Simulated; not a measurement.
A set of 12 reactions (substitution), with CCSD(T)/CBS values in kJ/mol:

```tsv
reaction	ΔE
`O=C([SiH3])O[SiH3]` + `OCO` → `O=C([SiH3])OCO` + `O[SiH3]`	-13.0
`C[O][In]([OH])[SH]` + `C[AsH]C` → `C[As](C)C` + `[OH][In]([OH])[SH]`	-87.7
`N=C([SeH])[SiH2]Cl` + NH₃ → `N=C(N)[SiH2]Cl` + H₂Se	-9.2
`[CH3][Ge]([CH3])([OH])[F]` + `N=CS` → `CSC=N` + `[CH3][GeH]([OH])[F]`	38.7
`BB(C)C` + `[O]=[Mo](=[O])([OH])[F]` → `C[O][Mo](=[O])(=[O])[F]` + `BBC`	87.8
`FC(F)(F)CBr` + CH₃NH₂ → `CNCC(F)(F)F` + HBr	-6.2
`CC(=O)OC(C)=O` + `[SiH3][TeH]` → `CC(=O)[Te][SiH3]` + `CC(=O)O`	-21.0
`OBC(F)S` + H₂Se → `FC(S)[SeH]` + `BO`	63.4
`CCSC` + `C[S][Hf]([OH])([F])[Cl]` → `C[O][Hf]([F])([Cl])[S]C` + `CCS`	39.1
`F/C=C\S` + `[SiH3]S` → `[SiH3]S/C=C/S` + H–F	-39.5
`FC(Cl)C[SiH3]` + `OC(O)=S` → `OC(=S)OC[SiH3]` + `FCCl`	78.2
`[CH3][In]([SH])[SH]` + `CC[TeH]` → `CC[Te]C` + `[SH][InH][SH]`	21.2
```

Isolated molecules relaxed with PBE0-D4/def2-TZVP; ΔE leaves out vibrations. CBS: MP2 limit from def2 TZ/QZ plus the TZ coupled-cluster correction, frozen cores. This one scheme is used for every species. Double bonds are as drawn, so ΔE can hold a change between cis and trans. Functionals use def2-TZVPP. B3LYP here is the variant with VWN-RPA as its local correlation; programs differ in this. def2 core potentials past Kr. For As, Br, Ge, Hf, In, Mo, Se, Te outer-core shells are correlated without core-valence functions, which leaves a few kJ/mol of doubt a bond. Scalar relativity is left out up to krypton. Each species was taken in one conformer, which may not be the lowest.

(1) Give the mean, mean absolute and largest difference (level minus CCSD(T)/CBS, kJ/mol) for: PBE-D4, r2SCAN-D4, PBE0-D4, B3LYP-D4, ωB97X-V, PBE, PBE0, MP2/def2-TZVPP, SCS-MP2/def2-TZVPP, CCSD/def2-TZVPP, HF/def2-QZVPP, MP2/def2-QZVPP, SCS-MP2/def2-QZVPP, MP2/CBS(def2). (Best estimate.)

The largest T1 diagnostic in the set is 0.025, for `[O]=[Mo](=[O])([OH])[F]` (customary mark 0.02).

CCSD(T)/CBS is a level of theory with its own doubt, and the functionals carry their triple-zeta basis error, so these figures describe this set and don't rank the functionals.

## Answers

(1) Computed: 
| level | mean | mean absolute | largest |
| --- | --- | --- | --- |
| PBE-D4 | -1.0 | 4.0 | -9.6 |
| r2SCAN-D4 | 0.3 | 3.9 | 15.1 |
| PBE0-D4 | 0.0 | 3.3 | -11.8 |
| B3LYP-D4 | -0.9 | 5.2 | 12.8 |
| ωB97X-V | 0.9 | 6.8 | 18.7 |
| PBE | -0.1 | 5.1 | 17.0 |
| PBE0 | 0.8 | 4.7 | -14.9 |
| MP2/def2-TZVPP | -1.0 | 3.5 | -9.7 |
| SCS-MP2/def2-TZVPP | -0.8 | 2.6 | -6.7 |
| CCSD/def2-TZVPP | 1.6 | 5.1 | 14.3 |
| HF/def2-QZVPP | 1.8 | 14.3 | 37.1 |
| MP2/def2-QZVPP | -1.5 | 4.4 | -13.2 |
| SCS-MP2/def2-QZVPP | -1.1 | 1.9 | -5.7 |
| MP2/CBS(def2) | -1.7 | 5.6 | -15.7 |

Wall-clock times of runs on species here (2 to 13 atoms): PBE-D4/def2-TZVPP single point (47 runs), 0.2 to 13 s each on 2 to 4 threads, plus one NVIDIA H100 GPU for 5 of the runs; r2SCAN-D4/def2-TZVPP single point (47 runs), 0.5 to 11 s each on 2 to 4 threads, plus one NVIDIA H100 GPU for 5 of the runs; MP2/def2-QZVPP single point (38 runs), 3.3 to 51 s each on 2 to 4 threads, plus one NVIDIA H100 GPU for 7 of the runs; PBE0-D4/def2-TZVP vibrational analysis (35 runs), 1.2 s to 4.3 min each on 2 to 4 threads, plus one NVIDIA H100 GPU for 3 of the runs. They ran on various AMD EPYC, Arm Neoverse and Intel Xeon processors (where recorded). Some hosts and some GPUs were shared, and the program was a development build.
